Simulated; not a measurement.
Ionisation ladder of einsteinium, from Es XLV to Es LXVI. Each ion is in the ground configuration listed by NIST, and IE = E(next ion) - E(this ion). All-electron calculation, scalar-relativistic Kohn-Sham, PBEsol, spin-polarised, spherical densities, finite nucleus; open shells are filled with parallel spins first (spin-orbit coupling, left out, can overturn this in heavy ions); Fermi nuclear charge, rms radius 5.85 fm (estimated from 0.836 A^(1/3) + 0.57 fm). Program: a radial shooting solver on a logarithmic mesh with Libxc functionals.

Es XLV: configuration [Kr] 4d10 4f9; E (hartree) -32638.6486; IE, Delta-SCF (eV) 2207.5; <r> HOMO (bohr) 0.283; IE, NIST (eV) 2130; kind theory; error (eV) +77.5
Es XLVI: configuration [Kr] 4d10 4f8; E (hartree) -32557.5246; IE, Delta-SCF (eV) 2285.0; <r> HOMO (bohr) 0.281; IE, NIST (eV) 2220; kind theory; error (eV) +65.0
Es XLVII: configuration [Kr] 4d10 4f7; E (hartree) -32473.5535; IE, Delta-SCF (eV) 2382.3; <r> HOMO (bohr) 0.278; IE, NIST (eV) 2300; kind theory; error (eV) +82.3
Es XLVIII: configuration [Kr] 4d10 4f6; E (hartree) -32386.0039; IE, Delta-SCF (eV) 2462.8; <r> HOMO (bohr) 0.275; IE, NIST (eV) 2410; kind theory; error (eV) +52.8
Es XLIX: configuration [Kr] 4d10 4f5; E (hartree) -32295.4983; IE, Delta-SCF (eV) 2544.1; <r> HOMO (bohr) 0.273; IE, NIST (eV) 2490; kind theory; error (eV) +54.1
Es L: configuration [Kr] 4d10 4f4; E (hartree) -32202.0030; IE, Delta-SCF (eV) 2626.4; <r> HOMO (bohr) 0.271; IE, NIST (eV) 2580; kind theory; error (eV) +46.4
Es LI: configuration [Kr] 4d10 4f3; E (hartree) -32105.4851; IE, Delta-SCF (eV) 2709.5; <r> HOMO (bohr) 0.269; IE, NIST (eV) 2680; kind theory; error (eV) +29.5
Es LII: configuration [Kr] 4d10 4f2; E (hartree) -32005.9123; IE, Delta-SCF (eV) 2793.5; <r> HOMO (bohr) 0.267; IE, NIST (eV) 2760; kind theory; error (eV) +33.5
Es LIII: configuration [Kr] 4d10 4f1; E (hartree) -31903.2535; IE, Delta-SCF (eV) 2878.3; <r> HOMO (bohr) 0.265; IE, NIST (eV) 2850; kind theory; error (eV) +28.3
Es LIV: configuration [Kr] 4d10; E (hartree) -31797.4786; IE, Delta-SCF (eV) 3329.7; <r> HOMO (bohr) 0.286; IE, NIST (eV) 3294; kind theory; error (eV) +35.7
Es LV: configuration [Kr] 4d9; E (hartree) -31675.1146; IE, Delta-SCF (eV) 3408.5; <r> HOMO (bohr) 0.285; IE, NIST (eV) 3370; kind theory; error (eV) +38.5
Es LVI: configuration [Kr] 4d8; E (hartree) -31549.8554; IE, Delta-SCF (eV) 3487.6; <r> HOMO (bohr) 0.283; IE, NIST (eV) 3449; kind theory; error (eV) +38.6
Es LVII: configuration [Kr] 4d7; E (hartree) -31421.6886; IE, Delta-SCF (eV) 3567.0; <r> HOMO (bohr) 0.282; IE, NIST (eV) 3535; kind theory; error (eV) +32.0
Es LVIII: configuration [Kr] 4d6; E (hartree) -31290.6042; IE, Delta-SCF (eV) 3646.5; <r> HOMO (bohr) 0.280; IE, NIST (eV) 3616; kind theory; error (eV) +30.5
Es LIX: configuration [Kr] 4d5; E (hartree) -31156.5962; IE, Delta-SCF (eV) 3746.9; <r> HOMO (bohr) 0.279; IE, NIST (eV) 3694; kind theory; error (eV) +52.9
Es LX: configuration [Kr] 4d4; E (hartree) -31018.9016; IE, Delta-SCF (eV) 3828.8; <r> HOMO (bohr) 0.277; IE, NIST (eV) 3866; kind theory; error (eV) -37.2
Es LXI: configuration [Kr] 4d3; E (hartree) -30878.1941; IE, Delta-SCF (eV) 3911.2; <r> HOMO (bohr) 0.276; IE, NIST (eV) 3947; kind theory; error (eV) -35.8
Es LXII: configuration [Kr] 4d2; E (hartree) -30734.4614; IE, Delta-SCF (eV) 3993.7; <r> HOMO (bohr) 0.274; IE, NIST (eV) 4038; kind theory; error (eV) -44.3
Es LXIII: configuration [Kr] 4d1; E (hartree) -30587.6939; IE, Delta-SCF (eV) 4076.5; <r> HOMO (bohr) 0.273; IE, NIST (eV) 4120; kind theory; error (eV) -43.5
Es LXIV: configuration [Kr]; E (hartree) -30437.8861; IE, Delta-SCF (eV) 4577.0; <r> HOMO (bohr) 0.275; IE, NIST (eV) 4456; kind theory; error (eV) +121.0
Es LXV: configuration [Ar] 3d10 4s2 4p5; E (hartree) -30269.6856; IE, Delta-SCF (eV) 4657.9; <r> HOMO (bohr) 0.274; IE, NIST (eV) 4537; kind theory; error (eV) +120.9
Es LXVI: configuration [Ar] 3d10 4s2 4p4; E (hartree) -30098.5100; IE, Delta-SCF (eV) 4737.6; <r> HOMO (bohr) 0.273; IE, NIST (eV) 4620; kind theory; error (eV) +117.6

Reference values: NIST Atomic Spectra Database (exp. = measured, semi-emp. = semi-empirical, theory = theoretical value adopted there). The ionisation energy per charge of the ion left behind rises most, in proportion, at Es LIV ([Kr] 4d10), from 54.307 to 61.661 eV. Open shells are spherical and high-spin; term and fine-structure splittings are not resolved. Spin-orbit splitting is averaged out at the scalar-relativistic level.

Timing: 23 timed runs behind this needed 0.16 to 0.21 s of wall time each (median 0.18 s), on one thread (processor not recorded).
